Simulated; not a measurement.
The gradient vanishes at this geometry of [InF3]+ (point group C2v).

```xyz
4

In     0.3344     0.2057    -0.0078
F     -1.4477    -0.8905     0.0342
F     -0.3623     1.8061    -0.8149
F      1.4758    -1.1214     0.7886
```
Charge +1, spin multiplicity 2.

Task: A frequency calculation with PBE/def2-TZVP with def2 ECPs, unrestricted follows. What does it show?

Result: First-order saddle, 90i cm⁻¹. Vibrational wavenumbers (cm⁻¹): 90i, 82, 114, 329, 542, 583. The lowest imaginary mode moves mainly F2, F4, F3. Stepping along it and relaxing lowers the energy by 7.26 kcal/mol: the bonds are kept (that point against this one: F–In 1.88/2.03 against 1.92/2.09 Å; sorted bond angles differing by up to 51°, perhaps another electronic state), and the point group is then C2v (minimum). At the final point <S²> = 0.75. Spin–orbit coupling is left out, which matters for heavy atoms.
